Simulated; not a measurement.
Reactions of CH$_{6}$N$_{2}$O$_{2}$Si, SMILES `N=C(O)[SiH](N)O`.

Calculated with an electronic-structure code (gas phase, PBE0-D4/def2-TZVP geometries, no zero-point term in ΔE). CCSD(T)/CBS adds triple-zeta CCSD(T) − MP2 to the extrapolated MP2 energy (def2 sets, frozen cores). This one scheme is used for every species, atoms too. Open shells (•) are unrestricted, without spin–orbit coupling. Spin–orbit coupling would lower the free atoms: a little for C, O, Si. For Br, Ge outer-core shells are correlated without core-valence functions, so the limit isn't a true one: a few kJ/mol of doubt a bond, and 10 to 20 or more in all where bonds break to atoms. Scalar relativity is left out up to krypton. Each species was taken in one conformer, which may not be the lowest.

Question: Order these by ΔE at CCSD(T)/CBS, lowest first. (Best estimate.)
A. `N=C(O)[SiH](N)O` + `F/C=C\S` → `N[SiH](O)S` + `N=C(O)C=CF`
B. `N=C(O)[SiH](N)O` + HBr → `N[SiH](O)Br` + `N=CO`
C. `N=C(O)[SiH](N)O` + `N[SiH2][S][GeH2][NH2]` → `N[SiH2]S[SiH](N)O` + `N=[C](O)[GeH2][NH2]`
D. `N=C(O)[SiH](N)O` + `[OH][GeH2][SiH2][SiH3]` → `N[SiH](O)[SiH2][SiH3]` + `N=[C](O)[GeH2][OH]`
E. `N=C(O)[SiH](N)O` + `C=N` → `C=N[SiH](N)O` + `N=CO`
F. `N=C(O)[SiH](N)O` → C• + 6 H• + 2 N• + 2 O• + Si•
G. `N=C(O)[SiH](N)O` → `N=C(O)O` + `N[SiH]`
H. `N=C(O)[SiH](N)O` → `N=CO` + `N[Si]O`

Answer: B (-108.3 kJ/mol), A (-94.7 kJ/mol), E (-50.9 kJ/mol), C (-6.3 kJ/mol), D (+40.6 kJ/mol), H (+134.9 kJ/mol), G (+300.2 kJ/mol), F (+4633.0 kJ/mol).

Largest T1 diagnostic: 0.015, for `N[SiH]`.

Wall-clock times of runs on species here (2 to 14 atoms): PBE0-D4/def2-TZVP relaxation (18 runs), 2.5 s to 3 min each on 2 to 4 threads, plus one NVIDIA H100 GPU for 3 of the runs; PBE0-D4/def2-TZVP vibrational analysis (10 runs), 3.5 s to 3.4 min each on 2 to 4 threads. They ran on various AMD EPYC, Arm Neoverse and Intel Xeon processors (where recorded). Some hosts and some GPUs were shared, and the program was a development build.
